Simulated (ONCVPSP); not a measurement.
thorium (Th), ONCV: configuration errors across variants

- Element: thorium (Th)
- Generator: ONCVPSP 4.0.1
- Type: optimised norm-conserving Vanderbilt (ONCV)
- Functional: PBE
- Relativity: scalar-relativistic
- Frozen core: [Xe] 4f14 5d10
- Valence charge: 12
- Reference configuration: 6s2 6p6 6d2 7s1.5 7p0.5
- Partial waves: 6s+7s: rc 2.90 bohr, ncon 4, nbas 8, qcut 3.2 1/bohr, 3 projectors, debl 2.6 Ha; 6p+7p: rc 3.40 bohr, ncon 3, nbas 7, qcut 3.6 1/bohr, 2 projectors; 6d: rc 3.20 bohr, ncon 3, nbas 8, qcut 3.9 1/bohr, 2 projectors, debl 2.8 Ha; f scattering state at 0.14 Ha: rc 3.15 bohr, ncon 3, nbas 6, qcut 3.4 1/bohr, 2 projectors, debl 0.7 Ha
- Local potential: polynomial inside 2.35 bohr (lpopt 4, dvloc0 0 Ha)
- Core correction: Teter function, fcfact 3.5, rcfact 1.45

In the f channel the program set the typed energies aside and used -0.164, 0.536 Ha.

All-electron excitation energies from the reference (eV): (1) 6s2 6p6 6d2 7s2 7p0 -1.605; (2) 6s2 6p6 6d2 7s1 7p0 5.281; (3) 6s2 6p6 6d2 7s0 7p0 17.465; (4) 5f1 6s2 6p6 6d2 7s0 7p0 6.351.

Errors AE − PS in meV (a dash: test not solved or not reliable):

| change | (1) | (2) | (3) | (4) | bound ghosts | GHOST(+) flags above zero |
| --- | --- | --- | --- | --- | --- | --- |
| base | -0.4 | -3.4 | -21 | +778 | none | none |
| all radii but the core radius scaled by about 0.78 (s 2.26, p 2.66, d 2.50, f 2.46 bohr); local potential polynomial inside 1.84 bohr (lpopt 4, dvloc0 0 Ha) | -0.2 | -3.1 | -17 | +463 | none | s |
| all radii but the core radius scaled by about 0.89 (s 2.58, p 3.04, d 2.86, f 2.80 bohr); local potential polynomial inside 2.10 bohr (lpopt 4, dvloc0 0 Ha) | -0.3 | -3.3 | -19 | +634 | none | s |
| all radii but the core radius scaled by about 1.06 (s 3.08, p 3.60, d 3.40, f 3.34 bohr); local potential polynomial inside 2.50 bohr (lpopt 4, dvloc0 0 Ha) | -0.4 | -3.5 | -23 | +841 | none | none |
| all radii but the core radius scaled by about 1.20 (s 3.48, p 4.08, d 3.84, f 3.78 bohr); local potential polynomial inside 2.82 bohr (lpopt 4, dvloc0 0 Ha) | -0.7 | -4.2 | -33 | +952 | none | none |
| all radii but the core radius scaled by about 1.33 (s 3.84, p 4.52, d 4.24, f 4.18 bohr); local potential polynomial inside 3.12 bohr (lpopt 4, dvloc0 0 Ha) | -1.1 | -6.8 | -58 | +1020 | none | none |

Q: Give the same row for: all radii but the core radius scaled by about 1.12 (s 3.24, p 3.80, d 3.58, f 3.52 bohr); local potential polynomial inside 2.64 bohr (lpopt 4, dvloc0 0 Ha).

A: -0.5, -3.8, -26, +890; bound ghosts: none; GHOST(+) flags above zero: none.

Cost: 7 timed runs behind this needed 6.2 to 10 s of wall time each (median 7.4 s), on one thread (processor not recorded).
